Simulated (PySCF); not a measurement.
# Bonding in `C/C=C(\F)C(=O)OCC#N`

Compound: C₆H₆FNO₂.
Numbering: `[CH3:1]/[CH:2]=[C:3](\[F:4])[C:5](=[O:6])[O:7][CH2:8][C:9]#[N:10]` (hydrogens: H11, H12, H13 on C1; H14 on C2; H15, H16 on C8)

Structure used (GFN2-xTB), in Å, numbered top down from 1:
```xyz
16
C6H6FNO2 angstrom
C     -3.2233   -0.4545   -0.2751
C     -1.8073   -0.2426   -0.6590
C     -0.8212    0.0646    0.1833
F     -1.0422    0.2123    1.5066
C      0.5763    0.2669   -0.2487
O      0.9429    0.2152   -1.3957
O      1.3815    0.5338    0.7890
C      2.7579    0.7345    0.4915
C      3.4787   -0.5240    0.4514
N      4.0264   -1.5249    0.4221
H     -3.8515    0.2856   -0.7704
H     -3.3553   -0.3741    0.8004
H     -3.5539   -1.4368   -0.6092
H     -1.5383   -0.3395   -1.7007
H      3.1593    1.3646    1.2907
H      2.8623    1.2278   -0.4852
```

Bond orders from the PBE0/pcSseg-1 density (PySCF). Geometry: GFN2-xTB, one conformer, isolated molecule.

**Question.** Where do the orders between heavy atoms depart from those drawn in the SMILES?

**Answer.** The largest departure is 0.295, at C2–C3 (drawn double, 1.705). Drawn single, order below 0.88: O7–C8 (0.874).

**Question.** Set the Mayer orders of the bonds beside their lengths.

**Answer.** 
```
  bond  drawn as  length (Å)  Mayer order
 C1–C2    single       1.482        1.070
 C2–C3    double       1.333        1.705
 C3–F4    single       1.350        0.971
 C3–C5    single       1.477        0.972
 C5–O6    double       1.205        1.929
 C5–O7    single       1.340        1.063
 O7–C8    single       1.422        0.874
 C8–C9    single       1.451        1.005
C9–N10    triple       1.141        3.043
C1–H11    single       1.090        0.944
C1–H12    single       1.087        0.961
C1–H13    single       1.089        0.946
C2–H14    single       1.080        0.948
C8–H15    single       1.094        0.930
C8–H16    single       1.099        0.916
```

Bonds between the same two heavy elements. C–C: lowest C3–C5 (0.972, 1.477 Å), highest C2–C3 (1.705, 1.333 Å); in 2 of the 6 pairs the longer bond (by over 0.003 Å) has the higher order (by 0.02 or more). C–O: lowest O7–C8 (0.874, 1.422 Å), highest C5–O6 (1.929, 1.205 Å).

**Question.** Sum the orders of all bonds at each heavy atom with more than one neighbour and set the sums beside the valence in the SMILES.

**Answer.** C1 3.921 (drawn 4), C2 3.723 (drawn 4), C3 3.648 (drawn 4), C5 3.964 (drawn 4), O7 1.937 (drawn 2), C8 3.725 (drawn 4), C9 4.048 (drawn 4). Orders between atoms that aren't bonded are not in these sums.

Mayer orders depend on the basis set.

The PBE0/pcSseg-1 NMR shielding run behind this (16 atoms in its input) needed 50 s of wall time on one thread of Arm Neoverse N1, with a peak memory of 0.86 GiB. The host was shared with other jobs.
